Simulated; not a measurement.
C+, configuration [He] 2p1 3d2 (not the ground configuration). Calculated with a radial shooting solver on a logarithmic mesh with Libxc functionals: scalar-relativistic Kohn-Sham, PBEsol, spin-polarised, spherical densities, point nucleus; open shells are filled with parallel spins first.

Radial electron density D(r) = 4 pi r^2 rho(r):

```
   r/bohr * D(r) (the largest magnitude, 6.02, reaches the edge; | marks zero)
  0.02669 |      *
  0.03366 |          *
  0.04245 |              *
  0.05353 |                    *
  0.06751 |                            *
  0.08514 |                                    *
   0.1074 |                                            *
   0.1354 |                                                   *
   0.1708 |                                                      *
   0.2153 |                                                    *
   0.2716 |                                            *
   0.3425 |                                *
   0.4319 |                     *
   0.5447 |            *
   0.6869 |        *
   0.8663 |       *
    1.093 |       *
    1.378 |      *
    1.738 |     *
    2.191 |     *
    2.763 |     *
    3.485 |    *
    4.395 |   *
    5.543 | *
     6.99 |*
    8.815 *
    11.12 *
```

D(r) has 2 maxima, at r = 0.175, 2.74 bohr, and minima at 2.32 bohr, inside which lie 3.31 electrons.

Time and hardware: the calculation behind this needed 0.1 s (wall time) on one thread (processor not recorded).
